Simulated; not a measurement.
Input:

Input:
```yaml
crystal:
  periodic: [false, false, false]
  atoms:
    - {symbol: C, position_ang: [-0.47162423, 0.09897286, 0.04953549]}
    - {symbol: N, position_ang: [0.72987879, -0.15316896, -0.07666040]}
    - {symbol: H, position_ang: [-1.32838249, -0.67059574, 0.14103533]}
    - {symbol: H, position_ang: [-0.95102367, 1.14894128, 0.09837455]}
basis:
  gaussian:
    orbitals: STO-3G
hamiltonian:
  xc: {name: PBE0}
total_charge: -1
```

**Question.** What final total energy does it print?

**Answer.** -92.51029 Eh (PBE0/STO-3G). The basis has 12 functions.
